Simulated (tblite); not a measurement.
Problem. What does the GFN2-xTB structure of `CCN[SiH2][N]C` [radical] look like in three dimensions? (Doublet state.)

Solution. 
Z-matrix in Å and degrees, rows numbered from 1:
```
C 
C   1  1.5304
N   2  1.4297  1  112.95
Si  3  1.7248  2  123.45  1   -86.52
N   4  1.6903  3   99.67  2   175.83
C   5  1.3941  4  128.49  3   178.06
H   1  1.0881  2  110.21  3   -60.82
H   1  1.0868  2  109.75  3    58.72
H   1  1.0871  2  110.48  3   178.95
H   2  1.0919  1  109.33  3  -119.93
H   2  1.0973  1  109.04  3   121.96
H   3  1.0082  2  113.14  1    65.50
H   4  1.4727  3  106.64  2   -62.32
H   4  1.4812  3  114.84  2    55.09
H   6  1.0988  5  112.18  4    56.45
H   6  1.0947  5  109.87  4   177.58
H   6  1.0986  5  111.32  4   -62.27
```

N3 (nitrogen bonded to C, Si and H) has angles 123.4°, 117.5° and 113.1°, sum 354.0°, 0.19 Å off the plane of its three neighbours. Si4 (silicon bonded to 2 N and 2 H) is distorted tetrahedral (angles from 99.7° to 116.8°). Of the pairs four or more bonds apart, Si4···H8 is among the closest relative to their van der Waals radii: 3.27 Å, 99 % of the sum of Bondi's values. The 2 N–Si bonds span 1.690 Å (Si4–N5, drawn single) to 1.725 Å (N3–Si4, drawn single), a spread of 0.035 Å.

Structure optimised with GFN2-xTB, isolated species. This method treats the open shell by occupation alone, without spin polarisation.

Point group: C1 (no symmetry element, even within 0.4 Å). Its GFN2-xTB frequencies are all real (lowest 43 cm⁻¹). Torsions: C1–C2–N3–Si4 -87°, C2–N3–Si4–N5 176°, N3–Si4–N5–C6 178°.

One conformer stands for the species.

These are computed values.

Wall time of the runs with 17 atoms in the input: GFN2-xTB harmonic vibrations run, 0.59 s; GFN2-xTB geometry optimisation, 1.1 s. They ran on one thread of Arm Neoverse V1. This isn't a like-for-like benchmark. The hosts were shared with other jobs.
